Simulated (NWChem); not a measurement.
BAsH$_{6}$; SMILES of its parts B.[AsH3]

```xyz
8

B      0.0000     0.0000    -1.6954
H      0.8854     0.7938    -1.9633
H      0.2448    -1.1637    -1.9633
H     -1.1302     0.3699    -1.9633
As     0.0000     0.0000     0.3554
H      1.2564    -0.4157     1.0829
H     -0.9882    -0.8803     1.0829
H     -0.2682     1.2960     1.0829
```
Atoms are numbered in this order, from 1.

Results from NWChem. Geometry optimised at PBE0/def2-SVP; all other runs use it.  Vzz has the sign of the potential's second derivative.

```
quantity                                                level  value
-----------------------------------------  ------------------  -----
vertical, lowest excitation, singlet (eV)  PBE/def2-SVPD, TDA   6.36
−ε(HOMO) (eV)                                  B3LYP/def2-SVP   8.30
highest occupied level (eV)                   PW6B95/def2-SVP  -8.61
Vzz B1 (a.u.)                               CAM-B3LYP/cc-pVTZ  0.293
dipole (D)                                      PBE0/def2-SVP   4.06
highest harmonic frequency (cm⁻¹)               PBE0/def2-SVP   2569
```
